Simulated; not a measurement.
Results of a calculation; reference values are marked as such.
Sm2+, configuration [Xe] 4f5 6p1 (not the ground configuration). Code: a radial shooting solver on a logarithmic mesh with Libxc functionals. Model: scalar-relativistic Kohn-Sham, PBE, spin-polarised, spherical densities, finite nucleus; open shells are filled with parallel spins first (spin-orbit coupling, left out, can overturn this in heavy ions); Fermi nuclear charge, rms radius 5.0819 fm.

Local quantities along the radius. ELF = 1/(1 + alpha^2) is the electron localisation function; alpha = (tau - tau_W)/tau_unif compares the Pauli kinetic energy density with that of the uniform gas (summed over spins); s = |grad rho|/(2 (3 pi^2)^(1/3) rho^(4/3)) is the reduced gradient. tau is taken from the large components.

| r (bohr) | ELF | alpha | s |
|---|---|---|---|
| 0.001094 | 0.999 | 0.02403 | 0.7951 |
| 0.001494 | 0.999 | 0.02495 | 0.6922 |
| 0.002025 | 0.999 | 0.02683 | 0.6221 |
| 0.002745 | 0.999 | 0.03017 | 0.5761 |
| 0.00375 | 0.999 | 0.03608 | 0.5502 |
| 0.005082 | 0.998 | 0.04616 | 0.5441 |
| 0.006887 | 0.996 | 0.06471 | 0.5566 |
| 0.009409 | 0.989 | 0.1033 | 0.5905 |
| 0.01275 | 0.966 | 0.1879 | 0.6442 |
| 0.01728 | 0.865 | 0.3953 | 0.7060 |
| 0.02361 | 0.558 | 0.8895 | 0.7103 |
| 0.032 | 0.330 | 1.425 | 0.5306 |
| 0.04371 | 0.450 | 1.105 | 0.3034 |
| 0.05924 | 0.703 | 0.6493 | 0.3117 |
| 0.08029 | 0.710 | 0.6398 | 0.4442 |
| 0.1097 | 0.407 | 1.207 | 0.4713 |
| 0.1487 | 0.416 | 1.186 | 0.2369 |
| 0.2015 | 0.721 | 0.6215 | 0.3013 |
| 0.2752 | 0.610 | 0.7990 | 0.5821 |
| 0.373 | 0.216 | 1.904 | 0.3939 |
| 0.5056 | 0.652 | 0.7305 | 0.2065 |
| 0.6907 | 0.676 | 0.6921 | 0.5006 |
| 0.9361 | 0.337 | 1.403 | 0.6421 |
| 1.269 | 0.483 | 1.034 | 0.5010 |
| 1.733 | 0.687 | 0.6757 | 0.8353 |
| 2.349 | 0.252 | 1.721 | 1.602 |
| 3.183 | 0.062 | 3.877 | 1.383 |
| 4.349 | 0.408 | 1.205 | 1.435 |
| 5.894 | 0.243 | 1.767 | 3.508 |
| 7.988 | 0.020 | 7.026 | 11.26 |
| 10.91 | 0.000 | 90.82 | 60.88 |

On this mesh the ELF has minima near r = 0.032, 0.13, 0.37, 1.1, 3.2 bohr, which separate the shells, and maxima near 0.069 (0.75), 0.23 (0.74), 0.59 (0.74), 1.7 (0.69), 4.3 (0.41).

Self-consistent cycle (total energy in hartree, residual of the potential): 1: -10421.80143, 7e+00; 2: -10425.02517, 4e+00; 3: -10425.73678, 6e-01; 4: -10425.72526, 3e-01; 5: -10425.74245, 2e-02; 6: -10425.74512, 6e-03; 7: -10425.74512, 1e-03; 8: -10425.74512, 1e-03; 9: -10425.74512, 3e-04; 10: -10425.74512, 1e-04; 11: -10425.74512, 2e-06; 12: -10425.74512, 3e-06; 13: -10425.74512, 3e-07; 14: -10425.74512, 2e-08; 15: -10425.74512, 8e-09.

Timing: the calculation behind this took 0.34 s of wall time on one thread of Arm Neoverse N1. The host was shared with other jobs, which can slow a run.
